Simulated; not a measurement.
The numbers below are computed, except where a source is named.
All-electron atom: neutral meitnerium in [Rn] 5f14 6d7 7s2 (a chosen configuration; the ground configuration is not known). Code: a radial shooting solver on a logarithmic mesh with Libxc functionals. Model: scalar-relativistic Kohn-Sham, PBEsol, spin-polarised, spherical densities, finite nucleus; open shells are filled with parallel spins first (spin-orbit coupling, left out, can overturn this in heavy ions); Fermi nuclear charge, rms radius 6.02 fm (estimated from 0.836 A^(1/3) + 0.57 fm).

Unscreened Slater integrals over Kohn-Sham orbitals (eV). They are taken over the spin-up orbitals.

integral,value
"F0(6d,6d)",12.585
"F2(6d,6d)",6.5418
"F4(6d,6d)",4.3206
"F0(6d,7s)",10.392
"G2(6d,7s)",3.8334
"F0(6d,5f)",16.050
"F2(6d,5f)",4.5215
"F4(6d,5f)",2.2104
"G1(6d,5f)",1.6055
"G3(6d,5f)",1.3979
"G5(6d,5f)",1.1140
"F0(7s,7s)",9.2687
"F0(7s,5f)",11.899
"G3(7s,5f)",0.48328
"F0(5f,5f)",31.654
"F2(5f,5f)",16.064
"F4(5f,5f)",10.674
"F6(5f,5f)",7.9172

Derived for the open shells (J is the average intra-shell exchange parameter used in DFT+U). 6d: Racah B = F2/49 - 5 F4/441 = 0.08452 eV, C = 35 F4/441 = 0.3429 eV, C/B = 4.06, F4/F2 = 0.660, J = (F2 + F4)/14 = 0.7759 eV.

Timing: the run behind this needed 0.29 s of wall time on one thread (processor not recorded).
